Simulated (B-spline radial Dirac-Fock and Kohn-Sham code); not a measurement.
Level of theory: independent-particle photoionisation in a Dirac-Hartree-Slater potential with a Latter tail, all multipoles, thresholds from Dirac-Fock ΔSCF; a radial B-spline solver. Kinetic energies are from the vacuum level. Open shells are spread statistically over j, without multiplet splitting. Without correlation, outer binding energies are uncertain by a few eV, most for open f shells.

**Question.** A free atom or ion in its tabulated ground configuration is ionised with 800 eV photons and gives these photoelectron lines. Identify it and assign the lines.

```tsv
kinetic energy (eV)	relative cross section
334.2	75.6
347.2	100.0
424.0	1.4
496.9	0.96
564.0	4.7
673.3	4.2
683.4	6.7
765.0	0.20
775.9	0.76
794.5	2.9
795.0	0.036
795.7	3.7
```

**Answer.** Am, [Rn] 5f7 7s2. Binding energies are hν less the kinetic energy: 4f5/2 465.8 eV, 4f7/2 452.8 eV, 5s 376.0 eV, 5p1/2 303.1 eV, 5p3/2 236.0 eV, 5d3/2 126.7 eV, 5d5/2 116.6 eV, 6p1/2 35.03 eV, 6p3/2 24.10 eV, 5f5/2 5.48 eV, 7s 5.00 eV, 5f7/2 4.30 eV.

**Question.** A free atom or ion in its tabulated ground configuration is ionised with 800 eV photons and gives these photoelectron lines. Identify it and assign the lines.

```
kinetic energy (eV)  relative cross section
              188.9                    17.6
              287.0                    23.8
              307.0                    49.9
              480.0                    68.2
              483.7                   100.0
              666.0                     4.0
              698.1                     4.3
              701.2                     8.7
              744.5                     1.9
              744.8                     2.8
```

**Answer.** Tc⁴⁺, [Kr] 4d3. Binding energies are hν less the kinetic energy: 3s 611.1 eV, 3p1/2 513.0 eV, 3p3/2 493.0 eV, 3d3/2 320.0 eV, 3d5/2 316.3 eV, 4s 134.0 eV, 4p1/2 101.9 eV, 4p3/2 98.76 eV, 4d3/2 55.51 eV, 4d5/2 55.16 eV.

**Question.** A free atom or ion in its tabulated ground configuration is ionised with 7310 eV photons and gives these photoelectron lines. Identify it and assign the lines.

| kinetic energy (eV) | relative cross section |
| --- | --- |
| 138.9 | 33.9 |
| 548.7 | 57.6 |
| 1062.4 | 100.0 |
| 5690.9 | 8.3 |
| 5865.3 | 8.6 |
| 5969.7 | 15.0 |
| 6269.9 | 5.1 |
| 6291.8 | 6.9 |
| 6945.1 | 2.0 |
| 7012.8 | 1.8 |
| 7035.4 | 3.2 |
| 7148.4 | 0.95 |
| 7152.3 | 1.3 |
| 7254.4 | 0.29 |
| 7257.8 | 0.49 |

**Answer.** Nd³⁺, [Xe] 4f3. Binding energies are hν less the kinetic energy: 2s 7171.1 eV, 2p1/2 6761.3 eV, 2p3/2 6247.6 eV, 3s 1619.1 eV, 3p1/2 1444.7 eV, 3p3/2 1340.3 eV, 3d3/2 1040.1 eV, 3d5/2 1018.2 eV, 4s 364.9 eV, 4p1/2 297.2 eV, 4p3/2 274.6 eV, 4d3/2 161.6 eV, 4d5/2 157.7 eV, 5p1/2 55.62 eV, 5p3/2 52.17 eV.

**Question.** A free atom or ion in its tabulated ground configuration is ionised with 3940 eV photons and gives these photoelectron lines. Identify it and assign the lines.

```
kinetic energy (eV)  relative cross section
             2268.6                    40.5
             2447.8                    52.6
             2561.1                   100.0
             2868.8                    65.8
             2892.7                    91.8
             3580.4                    10.4
             3650.1                    11.5
             3674.6                    21.3
             3790.6                    11.1
             3794.9                    15.4
             3876.5                     1.8
             3897.4                     1.6
             3900.7                     3.0
```

**Answer.** Pm²⁺, [Xe] 4f5. Binding energies are hν less the kinetic energy: 3s 1671.4 eV, 3p1/2 1492.2 eV, 3p3/2 1378.9 eV, 3d3/2 1071.2 eV, 3d5/2 1047.3 eV, 4s 359.6 eV, 4p1/2 289.9 eV, 4p3/2 265.4 eV, 4d3/2 149.4 eV, 4d5/2 145.1 eV, 5s 63.51 eV, 5p1/2 42.61 eV, 5p3/2 39.27 eV.

**Question.** A free atom or ion in its tabulated ground configuration is ionised with 947 eV photons and gives these photoelectron lines. Identify it and assign the lines.

```
kinetic energy (eV)  relative cross section
              113.0                    33.3
              227.7                    51.1
              236.2                   100.0
              749.9                     6.4
              786.7                     5.8
              788.0                    11.4
```

**Answer.** Cr⁶⁺, [Ne] 3s2 3p6. Binding energies are hν less the kinetic energy: 2s 834.0 eV, 2p1/2 719.3 eV, 2p3/2 710.8 eV, 3s 197.1 eV, 3p1/2 160.3 eV, 3p3/2 159.0 eV.

Values without a named source are computed, but for edge energies of neutral atoms, which are taken from tables.
